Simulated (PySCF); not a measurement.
Choosing a molecule for a target property.

Species are written as SMILES; each is one conformer at its optimised geometry, gas phase, non-relativistic unless stated; the electronic structure was computed with PySCF and density fitting.

The conformers computed, where there is a choice (atom-mapped SMILES and torsion angles):
- `[CH3:1][SiH2:2][C@@H:3]([Cl:4])[C@@H:5]([CH3:6])[C@@H:7]([CH3:8])[F:9]`: C1–Si2–C3–Cl4 55°, Si2–C3–C5–C6 -52°, C3–C5–C7–C8 168°
- `[CH3:1][C:2]([CH3:3])([Cl:4])[C:5]([CH3:6])([CH3:7])[SiH2:8][F:9]`: C1–C2–C5–C6 167°, C2–C5–Si8–F9 157°
- `[CH3:1][SiH2:2][N:3]([SiH3:4])[SiH2:5]/[CH:6]=[CH:7]\[C:8]#[N:9]`: C1–Si2–N3–Si4 178°, Si2–N3–Si5–C6 -171°, N3–Si5–C6–C7 -114°
- `[SiH3:1][N:2]([SiH3:3])[c:4]1[cH:5][cH:6][n:7]([SiH3:8])[cH:9]1`: Si1–N2–C4–C5 162°
- `[CH3:1][CH2:2][C@@:3]([CH3:4])([SiH3:5])[C@@:6]([CH3:7])([F:8])[Cl:9]`: C1–C2–C3–C4 -179°, C2–C3–C6–C7 169°
- `[N:1]#[C:2][CH2:3][CH2:4][Si@H:5]1[CH2:6][SiH2:7][N:8]1[SiH3:9]`: C2–C3–C4–Si5 -62°, C3–C4–Si5–C6 -152°

Question: Wanted: dipole moment between 2.4 D and 3.7 D (PBE0/pcSseg-1) and HOMO–LUMO gap above 6.4 eV (PBE0/pcSseg-1), at GFN2-xTB geometries. Which candidate meets both?
A. `C[SiH2]N([SiH3])[SiH2]/C=C\C#N`
B. `[C@@](C)([C@@](C)(F)Cl)([SiH3])CC`
C. `C[SiH2][C@@H](Cl)[C@@H](C)[C@@H](C)F`
D. `[SiH3]n1cc(N([SiH3])[SiH3])cc1`
E. `CC(C)(Cl)C(C)(C)[SiH2]F`
F. `N#CCC[Si@H]1C[SiH2]N1[SiH3]`

Answer: E. Computed values:
| species | dipole moment | HOMO–LUMO gap |
| --- | --- | --- |
| [SiH3]n1cc(N([SiH3])[SiH3])cc1 | 1.45 D | 5.95 eV |
| C[SiH2][C@@H](Cl)[C@@H](C)[C@@H](C)F | 1.75 D | 8.40 eV |
| [C@@](C)([C@@](C)(F)Cl)([SiH3])CC | 2.04 D | 8.90 eV |
| CC(C)(Cl)C(C)(C)[SiH2]F | 2.73 D | 8.56 eV |
| C[SiH2]N([SiH3])[SiH2]/C=C\C#N | 3.37 D | 5.42 eV |
| N#CCC[Si@H]1C[SiH2]N1[SiH3] | 4.06 D | 6.86 eV |

Question: Wanted: smallest rotational constant between 0.5 GHz and 0.83 GHz (GFN2-xTB) and HOMO energy below -8 eV (PBE0/pcSseg-1), at GFN2-xTB geometries. Which candidate meets both?
A. `[C@](C)([C@@]([SiH3])(C)CC)(F)Cl`
B. `C[SiH2]N([SiH3])[SiH2]/C=C\C#N`
C. `CC(C)(Cl)C(C)(C)[SiH2]F`
D. `F[C@@H]([C@@H]([C@@H]([SiH2]C)Cl)C)C`

Answer: C. Computed values:
```
                             species  smallest rotational constant  HOMO energy
      C[SiH2]N([SiH3])[SiH2]/C=C\C#N                     0.473 GHz     -7.50 eV
F[C@@H]([C@@H]([C@@H]([SiH2]C)Cl)C)C                     0.587 GHz     -7.91 eV
             CC(C)(Cl)C(C)(C)[SiH2]F                     0.791 GHz     -8.17 eV
    [C@](C)([C@@]([SiH3])(C)CC)(F)Cl                     0.871 GHz     -8.47 eV
```

Cost: 6 timed runs behind this (PBE0/pcSseg-1 NMR shielding; inputs of 21 to 23 atoms) took 74 s to 2.2 min of wall time each (median 1.9 min), on one thread of Arm Neoverse N1 or Intel Xeon. The hosts were shared, so the times are rough.
